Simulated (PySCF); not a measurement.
CH7ClOSi2, SMILES [SiH3]CO[SiH2]Cl. Heavy atoms are numbered as in [SiH3:1][CH2:2][O:3][SiH2:4][Cl:5]. Hydrogens are named by the atom that carries them.

The structure is a stationary point at PBE0-D3(BJ)/def2-SVP. The structure was generated by enumeration, and PubChem lists no compound with its InChIKey, so it may never have been made. One conformer was computed; it need not be the lowest.

Computed with CAM-B3LYP/def2-TZVP (PySCF).

ESP charges are fitted to the potential on shells at 1.4 to 2.0 van der Waals radii. Atomic charges (e), one atom of each kind:

| atom | IAO | meta-Löwdin | Löwdin | ESP fit |
|---|---|---|---|---|
| Si1 (SiH3) | 0.65 | 0.51 | 0.28 | 0.31 |
| C2 (CH2) | -0.32 | -0.22 | -0.48 | -0.16 |
| O3 | -0.65 | -0.62 | 0.06 | -0.25 |
| Si4 (SiH2) | 1.06 | 0.93 | -0.12 | 0.26 |
| Cl5 | -0.35 | -0.32 | 0.20 | -0.15 |
| H on Si1 | -0.13 | -0.10 | -0.04 | -0.09 |
| H on C2 | 0.15 | 0.13 | 0.13 | 0.12 |
| H on Si4 | -0.14 | -0.10 | -0.04 | 0.00 |

Computed Mayer and Wiberg (Löwdin basis) orders of the bonds:
```json
[
 {"bond": "Si1–C2", "Mayer": "0.97", "Wiberg": "1.17"},
 {"bond": "C2–O3", "Mayer": "0.90", "Wiberg": "1.47"},
 {"bond": "O3–Si4", "Mayer": "1.19", "Wiberg": "1.60"},
 {"bond": "Si4–Cl5", "Mayer": "1.15", "Wiberg": "1.81"}
]
```
